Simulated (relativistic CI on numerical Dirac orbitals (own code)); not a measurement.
## Forbidden transitions in Mc113+

Computed by Dirac-Coulomb-Breit CI, orbitals from a KLI potential per configuration, model QED, unscaled Slater integrals (own radial code, finite nucleus).

Configurations in the expansion: 1s2, 1s 2s, 1s 2p, 1s 3s, 1s 3p, 1s 3d, 1s 4s, 1s 4p, 1s 4d, 1s 4f, 1s 5s, 1s 5p, 1s 5d, 1s 5f, 1s 5g, 1s 6s, 1s 6p, 1s 6d, 2s2. Levels of other configurations are missing.

| λ vac (nm) | Lower | Upper | Type | A (s⁻¹) | gf | Branching (%) |
| --- | --- | --- | --- | --- | --- | --- |
| 0.00560 | 1s2 1S_0 [1] | 1s 6d 1D_2 [59] | E2 | 1.45e+14 | 3.40e-04 | 9.0 |
| 0.00560 | 1s2 1S_0 [1] | 1s 6d 3D_2 [55] | E2 | 1.43e+14 | 3.35e-04 | 7.0 |
| 0.00560 | 1s2 1S_0 [1] | 1s 6p 3P°_2 [54] | M2 | 6.55e+13 | 1.54e-04 | 11.7 |
| 0.00561 | 1s2 1S_0 [1] | 1s 6s 3S_1 [51] | M1 | 8.58e+13 | 1.22e-04 | 10.0 |
| 0.00566 | 1s2 1S_0 [1] | 1s 5d 1D_2 [43] | E2 | 2.36e+14 | 5.66e-04 | 8.7 |
| 0.00566 | 1s2 1S_0 [1] | 1s 5d 3D_2 [37] | E2 | 2.36e+14 | 5.67e-04 | 6.8 |
| 0.00566 | 1s2 1S_0 [1] | 1s 5p 3P°_2 [36] | M2 | 1.13e+14 | 2.71e-04 | 12.9 |
| 0.00568 | 1s2 1S_0 [1] | 1s 5s 3S_1 [33] | M1 | 1.50e+14 | 2.18e-04 | 10.7 |
| 0.00576 | 1s2 1S_0 [1] | 1s 4d 1D_2 [29] | E2 | 4.10e+14 | 1.02e-03 | 7.9 |
| 0.00577 | 1s2 1S_0 [1] | 1s 4d 3D_2 [23] | E2 | 4.18e+14 | 1.04e-03 | 6.3 |
| 0.00577 | 1s2 1S_0 [1] | 1s 4p 3P°_2 [22] | M2 | 2.18e+14 | 5.45e-04 | 15.1 |
| 0.00582 | 1s2 1S_0 [1] | 1s 4s 3S_1 [19] | M1 | 2.94e+14 | 4.47e-04 | 12.0 |
| 0.00601 | 1s2 1S_0 [1] | 1s 3d 1D_2 [17] | E2 | 7.07e+14 | 1.91e-03 | 6.1 |
| 0.00603 | 1s2 1S_0 [1] | 1s 3d 3D_2 [13] | E2 | 7.49e+14 | 2.04e-03 | 5.1 |
| 0.00603 | 1s2 1S_0 [1] | 1s 3p 3P°_2 [12] | M2 | 4.95e+14 | 1.35e-03 | 21.2 |
| 0.00616 | 1s2 1S_0 [1] | 1s 3s 3S_1 [9] | M1 | 6.72e+14 | 1.15e-03 | 16.0 |
| 0.00688 | 1s2 1S_0 [1] | 1s 2p 3P°_2 [6] | M2 | 1.38e+15 | 4.89e-03 | 49.8 |
| 0.00747 | 1s2 1S_0 [1] | 1s 2s 3S_1 [3] | M1 | 1.73e+15 | 4.33e-03 | 100.0 |
| 0.02327 | 1s 2p 3P°_1 [2] | 1s 5f 3F°_3 [40] | E2 | 6.27e+13 | 3.57e-03 | 4.4 |
| 0.02342 | 1s 2p 3P°_0 [4] | 1s 5f 3F°_2 [42] | E2 | 3.71e+13 | 1.53e-03 | 2.6 |
| 0.02521 | 1s 2p 3P°_1 [2] | 1s 4f 3F°_3 [26] | E2 | 8.60e+13 | 5.73e-03 | 3.2 |
| 0.03069 | 1s 2s 3S_1 [3] | 1s 3d 3D_3 [16] | E2 | 3.07e+14 | 3.03e-02 | 2.8 |
| 0.03134 | 1s 2s 3S_1 [3] | 1s 3d 3D_1 [14] | E2 | 3.02e+14 | 1.34e-02 | 2.2 |
| 0.03168 | 1s 2p 3P°_2 [6] | 1s 5f 3F°_4 [45] | E2 | 7.78e+13 | 1.05e-02 | 6.0 |
| 0.03174 | 1s 2p 1P°_1 [7] | 1s 5f 1F°_3 [47] | E2 | 6.65e+13 | 7.03e-03 | 5.2 |
| 0.03529 | 1s 2p 3P°_2 [6] | 1s 4f 3F°_4 [30] | E2 | 1.15e+14 | 1.92e-02 | 4.7 |
| 0.03536 | 1s 2p 1P°_1 [7] | 1s 4f 1F°_3 [31] | E2 | 9.80e+13 | 1.29e-02 | 4.0 |
| 0.09030 | 1s 3d 3D_2 [13] | 1s 5g 3G_4 [44] | E2 | 2.25e+13 | 2.47e-02 | 2.9 |
| 0.09040 | 1s 3d 3D_1 [14] | 1s 5g 3G_3 [46] | E2 | 1.93e+13 | 1.65e-02 | 2.5 |
| 0.09597 | 1s 3d 3D_3 [16] | 1s 5g 3G_5 [48] | E2 | 2.38e+13 | 3.61e-02 | 3.2 |
| 0.09603 | 1s 3d 1D_2 [17] | 1s 5g 1G_4 [49] | E2 | 2.20e+13 | 2.74e-02 | 3.0 |
| 3.7242 | 1s 2p 3P°_1 [2] | 1s 2p 3P°_0 [4] | M1 | 3.15e+08 | 6.55e-05 | n/a |

Terms are leading LS components. Brackets give the number of a level in order of energy, since labels repeat. The list gives strong lines, with weight on those to low levels, among the lowest 59 of 60 levels, so that lines to higher ones, which can be the strongest, are missing. Levels whose partners in the same complex of configurations lie outside the list can be far off, and so can their lines. Rates are taken at the computed energies, electric ones in the length gauge.

At this charge energies of transitions that change n are usually good to better than 1 %, and those within a shell (Δn = 0) to a few per cent.

LS names give the leading component of a level, which can be under half, so a name can repeat, a term be missing and a line seem to break the LS rules.

Timing: a run of the calculation behind this took 1.7 s (wall time) on one thread (processor not recorded).
